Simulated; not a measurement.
**Molecular dynamics of C2H7BO2**

Input:

```yaml
crystal:
  periodic: [false, false, false]
  atoms:
    - { symbol: B, position_ang: [-0.937218, 0.430864, 0.233635] }
    - { symbol: O, position_ang: [-0.076215, 0.126483, -1.100368] }
    - { symbol: C, position_ang: [1.35413, 0.033117, -1.073479] }
    - { symbol: O, position_ang: [-1.447369, 1.566986, -0.110752] }
    - { symbol: H, position_ang: [-0.570002, 1.14383, -1.180471] }
    - { symbol: C, position_ang: [-0.889614, -0.618143, 1.39193] }
    - { symbol: H, position_ang: [1.636931, -0.931932, -0.609157] }
    - { symbol: H, position_ang: [1.738064, 0.055996, -2.111904] }
    - { symbol: H, position_ang: [1.809055, 0.864986, -0.493222] }
    - { symbol: H, position_ang: [0.145268, -0.756644, 1.770976] }
    - { symbol: H, position_ang: [-1.237327, -1.612483, 1.041806] }
    - { symbol: H, position_ang: [-1.525605, -0.302857, 2.240905] }
basis:
  gaussian: { orbitals: def2-SVP }
hamiltonian:
  xc: pbe
  dispersion: d4
md:
  timestep: 0.5
  n_steps: 200
  ensemble: nve
  temperature: 300.0
  initial_velocities: maxwell_boltzmann
  seed: 7026
```

Run as:

```bash
$ dft run input.yaml --threads 2 --pin off --max-ram 3072MiB --backend cpu --events-out ev --progress --plain --runs-dir out
```

It starts at the highest image of a converged band, a first-order saddle point between two minima.

Output, in part (step lines, the closing report, with atoms numbered from 0):

```
md step     0: t =     0.00 fs  T =   300.0 K  F+E_penalty+E_count = -6945.95003402 eV  E_kin = 0.387780 eV  conserved = -6945.56225402 eV  (28 SCF iters)
[... lines left out ...]
Total energy: -6945.92472549 eV, -255.2580255447 hartree
Atom 0 at    -1.596378     0.761676     0.829131 Å, force     0.486901     0.367130    -0.303917 eV/Å
Atom 1 at     0.416409    -0.410931    -1.692641 Å, force     0.934092     0.272042     0.524717 eV/Å
Atom 2 at     1.740965     0.012396    -1.246733 Å, force    -0.335867     0.032804    -1.648214 eV/Å
Atom 3 at    -1.791489     1.859157     0.327390 Å, force    -0.291218    -0.216572     0.091451 eV/Å
Atom 4 at    -0.078170     0.418558    -1.819239 Å, force    -0.083722    -0.097991    -0.033683 eV/Å
Atom 5 at    -1.023730    -0.551377     1.373120 Å, force    -0.380183    -0.183394    -0.550774 eV/Å
Atom 6 at     2.021158    -0.501536    -0.297046 Å, force    -0.043633     0.386730    -0.044086 eV/Å
Atom 7 at     2.536930    -0.221162    -2.032562 Å, force    -0.586185    -0.269377     0.554379 eV/Å
Atom 8 at     1.778176     1.129152    -1.232529 Å, force     0.081520    -0.228842     0.733492 eV/Å
Atom 9 at    -0.037377    -0.623646     0.872872 Å, force     0.033776    -0.177982     0.042181 eV/Å
Atom 10 at    -1.626723    -1.437989     1.056193 Å, force     0.182399     0.256225     0.246864 eV/Å
Atom 11 at    -0.897039    -0.506329     2.459963 Å, force     0.002119    -0.140772     0.387589 eV/Å
Dipole moment:     0.292886    -0.261326     0.243538 e Å
```

The steps, from the saved trajectory:

```tsv
time (fs)	T (K)	potential energy less start (eV)	conserved less start (meV/atom)
0.0	300	0.000	0.00
3.0	183	0.152	0.11
6.0	143	0.203	0.04
9.0	100	0.259	0.12
12.0	210	0.117	0.03
15.0	227	0.095	0.09
18.0	235	0.085	0.05
21.0	224	0.099	0.10
24.0	291	0.012	0.02
27.0	344	-0.057	-0.01
30.0	319	-0.023	0.13
33.0	421	-0.156	-0.05
36.0	383	-0.107	0.06
39.0	354	-0.069	0.10
42.0	383	-0.107	0.00
45.0	407	-0.137	0.05
48.0	406	-0.135	0.09
51.0	405	-0.137	-0.02
54.0	340	-0.051	0.08
57.0	354	-0.069	0.11
60.0	422	-0.159	-0.04
63.0	371	-0.091	0.08
66.0	355	-0.069	0.10
69.0	382	-0.106	-0.02
72.0	332	-0.040	0.06
75.0	298	0.004	0.12
78.0	365	-0.085	-0.03
81.0	353	-0.068	0.04
84.0	288	0.016	0.10
87.0	270	0.039	-0.01
90.0	258	0.055	0.06
93.0	286	0.020	0.10
96.0	324	-0.031	-0.03
99.0	265	0.046	0.05
```

The run went to its last step. The conserved energy stayed within 0.16 meV per atom of its start (net change -0.02 meV per atom), so the integration is sound. A run of 0.1 ps of so small a system gives no equilibrium averages. The orbitals stay closed-shell, which can raise the energy where a bond breaks towards radicals; this wasn't checked here.

The step under study would form O2–H5 and break B1–O2, O4–H5. These pairs go: O2–H5 1.13 → 0.97 Å, B1–O2 1.62 → 3.43 Å, O4–H5 1.45 → 3.10 Å. In the last frame they stand as after the step (other bonds may differ from the relaxed reactants and products). It ends as CH3BO + CH4O. Pairs count as bonded within 1.25 times the sum of covalent radii (0.12 Å more for H–H).

Last frame:

```xyz
12
Properties=species:S:1:pos:R:3
B -1.596 0.762 0.829
O 0.416 -0.411 -1.693
C 1.741 0.012 -1.247
O -1.792 1.859 0.327
H -0.078 0.419 -1.819
C -1.024 -0.551 1.373
H 2.021 -0.501 -0.297
H 2.537 -0.221 -2.033
H 1.778 1.129 -1.232
H -0.037 -0.624 0.873
H -1.627 -1.438 1.056
H -0.897 -0.506 2.460
```

The run took 2.2 min on 2 threads of AMD EPYC 9R45 (Zen 5) (shared host), peak memory 0.15 GiB.
